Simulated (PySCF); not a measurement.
Mapped SMILES: `[PH2:1][SiH:2]([PH2:3])[c:4]1[cH:5][cH:6][cH:7][o:8]1`; H(Xn) means a hydrogen on atom n.

Geometry: GFN2-xTB; GIAO absolute shieldings from PySCF, gas phase, non-relativistic, averaged over equivalent atoms.

At revPBE/3-21G (100 basis functions, about 60 core-seconds):
```csv
atoms,σ (ppm)
P1/P3,635.5
Si2,479.5
C7,78.0
C4,79.3
C5,99.8
C6,107.6
O8,72.0
H(C7),25.67
H(C5),26.40
H(C6),26.89
H(Si2),27.84
H(P1)/H(P3),31.95
```

**Question.** Estimate the result of repeating the calculation with PBE0/pcSseg-1.

**Answer.** 
```json
{"atoms": "P1/P3", "σ at PBE0/pcSseg-1": "579.1", "change": "-56.4"}
{"atoms": "Si2", "σ at PBE0/pcSseg-1": "383.5", "change": "-96.0"}
{"atoms": "C7", "σ at PBE0/pcSseg-1": "33.3", "change": "-44.7"}
{"atoms": "C4", "σ at PBE0/pcSseg-1": "32.3", "change": "-47.0"}
{"atoms": "C5", "σ at PBE0/pcSseg-1": "57.7", "change": "-42.1"}
{"atoms": "C6", "σ at PBE0/pcSseg-1": "69.1", "change": "-38.5"}
{"atoms": "O8", "σ at PBE0/pcSseg-1": "13.4", "change": "-58.6"}
{"atoms": "H(C7)", "σ at PBE0/pcSseg-1": "23.91", "change": "-1.76"}
{"atoms": "H(C5)", "σ at PBE0/pcSseg-1": "24.48", "change": "-1.92"}
{"atoms": "H(C6)", "σ at PBE0/pcSseg-1": "24.96", "change": "-1.93"}
{"atoms": "H(Si2)", "σ at PBE0/pcSseg-1": "26.37", "change": "-1.47"}
{"atoms": "H(P1)/H(P3)", "σ at PBE0/pcSseg-1": "30.38", "change": "-1.57"}
```

The largest change is at Si2 (silicon bonded to C, 2 P, H). Cost: 197 basis functions, 31 s wall time on 1 thread of an Arm Neoverse V1, shared host. The order of the carbon signals changes between the two levels.
